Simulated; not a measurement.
Computed with an electronic-structure code on PBE0-D4/def2-TZVP structures; ΔE is electronic, products minus reactants. CCSD(T)/CBS adds triple-zeta CCSD(T) − MP2 to the extrapolated MP2 energy (def2 sets, frozen cores). This one scheme is used for every species. DFT in def2-TZVPP. B3LYP here is the variant with VWN-RPA as its local correlation; programs differ in this. Each species was taken in one conformer, which may not be the lowest.

Reaction (ligand exchange at a B–N bond): `BN(B)[SiH2]C` + `C=C([SiH3])S` → `BSC(=C)[SiH3]` + `BN[SiH2]C`

```csv
level,ΔE (kJ/mol),difference from CCSD(T)/CBS
PBE-D4,-28.1,-11.7
r2SCAN-D4,-23.2,-6.8
PBE0-D4,-22.8,-6.4
B3LYP-D4,-17.3,-0.9
ωB97X-V,-14.8,1.6
B2PLYP,-17.1,-0.7
r2SCAN,-23.3,-6.9
B3LYP,-17.9,-1.5
HF/def2-TZVPP,-2.0,14.4
MP2/def2-TZVPP,-16.2,0.2
SCS-MP2/def2-TZVPP,-12.5,3.9
CCSD(T)/def2-TZVPP,-15.9,0.5
MP2/def2-QZVPP,-16.2,0.2
HF/CBS(def2),-0.9,15.5
MP2/CBS(def2),-16.7,-0.3
CCSD/CBS(def2),-13.0,3.4
CCSD(T)/CBS,-16.4,0
```

Largest T1 diagnostic among the species: 0.014.

In def2-TZVPP, CCSD(T) changes the Hartree–Fock value by −13.9 kJ/mol (the triples alone add −3.4 kJ/mol) and MP2 changes it by −14.2 kJ/mol. From PBE to PBE0 (25 % exact exchange), in def2-TZVPP and without D4, ΔE moves by +5.4 kJ/mol.

CCSD(T)/CBS has its own doubt, a few kJ/mol and more with outer-core shells, so smaller differences from it don't rank the levels.

Wall-clock times of runs on species here (10 to 14 atoms): PBE-D4/def2-TZVPP single point (4 runs), 3.2 to 4.6 s each; PBE0-D4/def2-TZVP vibrational analysis (3 runs), 2.9 to 3.8 min each. They ran on 2 to 4 threads of Arm Neoverse V1 or Arm Neoverse V2 (where recorded). Some hosts were shared, so the times are rough. The program was a development build.
